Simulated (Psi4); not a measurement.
FK (SMILES [F][K]), singlet, geometry from GFN2-xTB (such geometries of metal compounds can be far from the true shape); B3LYP/6-31G* run with Psi4.

This input is right and runs as meant.

Here is a job for Psi4.
```
memory 2 GB

molecule mol {
0 1
K    -0.000000   -0.000000   -0.649928
F     0.000000    0.000000    1.372071
}

set {
  basis 6-31g*
  reference rks
}

energy('b3lyp')
print_variables()
```

It converges to -699.75124 Eh.

Edit:
```diff
 0 1
-K    -0.000000   -0.000000   -0.649928
-F     0.000000    0.000000    1.372071
+K    -0,00000000   -0.00000000   -0.64992819
+F     0.00000000    0.00000000    1.37207062
 }
```

**Question.** What happens when this is run?

**Answer.** A coordinate of atom 1 has a decimal comma. The program stops before any SCF cycle: `qcelemental.exceptions.MoleculeFormatError: Unprocessable Molecule remnants under [psi4, xyz, xyz+, psi4+]:`.

Edit:
```diff
   reference rks
+  docc [15, 1]
 }
```

**Question.** Predict the outcome of the edited job.

**Answer.** docc doesn't fit the electrons and irreps. The program stops before any SCF cycle: `Fatal Error: Input DOCC array has the wrong dimensions`.

Edit:
```diff
 0 1
-K    -0.000000   -0.000000   -0.649928
-F     0.000000    0.000000    1.372071
+K    -0.00000000   -0.00000000   -0.64992819
+K    -0.00000000   -0.00000000   -0.64992819
+F     0.00000000    0.00000000    1.37207062
 }
```

**Question.** What does the program do after this edit?

**Answer.** The line of atom 1 was pasted twice. The program stops before any SCF cycle: `qcelemental.exceptions.ValidationError: Following atoms are too close: [(0, np.int64(1), np.float64(0.0))]`.

Edit:
```diff
 0 1
-K    -0.000000   -0.000000   -0.649928
-F     0.000000    0.000000    1.372071
+K    -0.00000000   -0.00000000
+F     0.00000000    0.00000000    1.37207062
 }
```

**Question.** Predict the outcome of the edited job.

**Answer.** The z coordinate of atom 1 was lost. The program stops before any SCF cycle: `qcelemental.exceptions.MoleculeFormatError: Unprocessable Molecule remnants under [psi4, xyz, xyz+, psi4+]:`.
